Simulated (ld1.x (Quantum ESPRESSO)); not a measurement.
**Transferability test, TM semilocal potential for Re**

* Element: rhenium
* Generator: ld1.x (Quantum ESPRESSO) 7.5
* Type: norm-conserving Troullier–Martins (semilocal form)
* Functional: PBEsol
* Relativity: scalar-relativistic
* Frozen core: [Kr] 4d10
* Valence charge: 29
* Reference configuration: 4f14 5s2 5p6 5d5 6s1.5 6p0 (charge +0.5)
* Partial waves: 5s (bound): rc 1.75 bohr; 5d (bound): rc 2.60 bohr; 4f (bound): rc 0.95 bohr; 5p (bound): rc 1.30 bohr
* Local potential: the p channel
* Core correction: a·sin(br)/r model core inside 0.85 bohr

Occupied shells without a wave of their own: 6s. They enter only through the test configuration that unscreens the potential, and ld1.x also counts them in the model core charge.

Energies are relative to the spin-unpolarised reference configuration 4f14 5s2 5p6 5d5 6s1.5 6p0; without spin polarisation the order of configurations can differ from experiment.

ld1.x takes every shell without a wave as core, so the model core holds the 6s electrons as well and exchange and correlation see them twice. This cancels in the reference configuration, but the file is broken for other ones, and its errors say nothing about a proper core correction.

| valence configuration | charge | ΔE all-electron (eV) | error AE − PS (meV) |
| --- | --- | --- | --- |
| 4f14 5s2 5p6 5d5 6s2 6p0 | 0 | -3.802 | +1430 |
| 4f14 5s2 5p6 5d5 6s1 6p0 | +1 | 5.490 | -1789 |
| 4f14 5s2 5p6 5d5 6s0 6p0 | +2 | 21.834 | -6639 |
| 4f14 5s2 5p6 5d4 6s0 6p0 | +3 | 48.992 | -8802 |
| 4f14 5s2 5p6 5d6 6s0 6p0 | +1 | 5.632 | -4904 |
| 4f14 5s2 5p6 5d5 6s1 6p1 | 0 | 1.040 | -1602 |
| 4f13 5s2 5p6 5d5 6s2 6p0 | +1 | 48.649 | +2520 |

Levels in the configuration 4f14 5s2 5p6 5d4 6s0 6p0:

```csv
level,all-electron (eV),pseudo (eV)
4f,-72.311,-76.417
5s,-115.076,-118.371
5p,-76.571,-79.469
5d,-33.088,-35.411
```

These tests converged, but a pseudo level misses the all-electron one widely, so the file describes the atom poorly there or has found another state: 4f14 5s2 5p6 5d5 6s2 6p0: 6s by 2.5 eV; 4f14 5s2 5p6 5d5 6s1 6p0: 6s by 4.0 eV; 4f14 5s2 5p6 5d5 6s0 6p0: empty 6s by 5.8 eV; 4f14 5s2 5p6 5d4 6s0 6p0: 5d by 2.3 eV; 4f14 5s2 5p6 5d6 6s0 6p0: 4f by 3.3 eV; 4f14 5s2 5p6 5d5 6s1 6p1: 6s by 3.4 eV; 4f13 5s2 5p6 5d5 6s2 6p0: 6s by 4.7 eV.

A Bessel basis up to 400 Ry misses an occupied level by 0.07 Ry, so cutoffs and ghosts were not judged. The potential misses its own reference levels by up to 3.2 eV, so it is not fit for use.

Cost: the calculation behind this took 2.9 s (wall time) on one thread (processor not recorded).
